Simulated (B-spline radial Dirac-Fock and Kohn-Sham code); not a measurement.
Kohn-Sham estimates against Dirac-Fock for the levels of Fm⁴⁺

System: fermium as Fm⁴⁺, configuration [Rn] 5f10.

The density-functional columns are spherical, spin-unpolarised Dirac-Kohn-Sham results without Breit or QED terms: −ε is minus the orbital energy of the initial state and ΔSCF the difference of two total energies. The reference in the last column comes from Dirac-Fock energy differences between relaxed states, corrected for Breit and QED terms. All numbers are from a radial finite-basis atomic code, in eV; a selection of levels is shown. The Kohn-Sham columns are given as differences from the reference. For the 1s level of heavy atoms much of the gap between ΔSCF and the reference is the Breit and QED part, -991.4 eV here; for other levels the error of the functional can be larger.

| level | PBE −ε − DF | PBE ΔSCF − DF | LDA −ε − DF | LDA ΔSCF − DF | Dirac-Fock |
| --- | --- | --- | --- | --- | --- |
| 1s | +209.7 | +1103.9 | +108.6 | +998.9 | 141975.6 |
| 2s | -166.9 | +6.8 | -184.4 | -10.2 | 27641.5 |
| 2p1/2 | -83.5 | +148.3 | -92.6 | +139.2 | 26697.9 |
| 2p3/2 | -155.0 | +13.5 | -158.0 | +10.7 | 20923.4 |
| 3s | -122.3 | -69.6 | -126.9 | -74.1 | 7272.4 |
| 3p1/2 | -95.6 | -37.7 | -97.7 | -39.7 | 6842.7 |
| 3p3/2 | -101.8 | -54.2 | -102.3 | -54.6 | 5472.8 |
| 3d3/2 | -76.6 | -18.6 | -76.3 | -18.2 | 4812.1 |
| 3d5/2 | -80.7 | -25.9 | -80.4 | -25.5 | 4551.8 |
| 4s | -74.8 | -51.4 | -76.9 | -53.4 | 2016.1 |
| 4p1/2 | -63.7 | -40.0 | -64.6 | -40.9 | 1816.7 |
| 4p3/2 | -62.3 | -41.4 | -63.1 | -42.1 | 1441.7 |
| 4d3/2 | -47.2 | -25.9 | -47.2 | -25.9 | 1128.8 |
| 4d5/2 | -46.9 | -26.3 | -46.9 | -26.3 | 1062.2 |
| 4f5/2 | -25.5 | -3.5 | -24.9 | -3.0 | 648.6 |
| 4f7/2 | -26.0 | -4.4 | -25.5 | -3.8 | 630.7 |
| 5s | -31.5 | -19.1 | -31.2 | -18.7 | 514.0 |
| 5p1/2 | -25.6 | -13.4 | -25.0 | -12.8 | 430.1 |
| 5p3/2 | -26.9 | -15.7 | -27.0 | -15.8 | 334.4 |
| 5d3/2 | -16.4 | -5.8 | -16.2 | -5.6 | 209.4 |
| 5d5/2 | -16.4 | -6.0 | -16.3 | -5.9 | 194.9 |
| 5f | -6.1 | +2.8 | -5.8 | +3.0 | 57.20 |
| 6s | -10.9 | -2.8 | -10.5 | -2.4 | 115.4 |
| 6p1/2 | -6.6 | +1.0 | -6.1 | +1.5 | 86.91 |
| 6p3/2 | -5.7 | +1.1 | -5.3 | +1.5 | 69.23 |

Values without a named source are computed, but for edge energies of neutral atoms, which are taken from tables.

Cost: one of the runs behind this took 23 s on one thread of Intel Xeon Platinum 8259CL (Skylake/Cascade Lake). The host was shared with other jobs, which can slow a run.
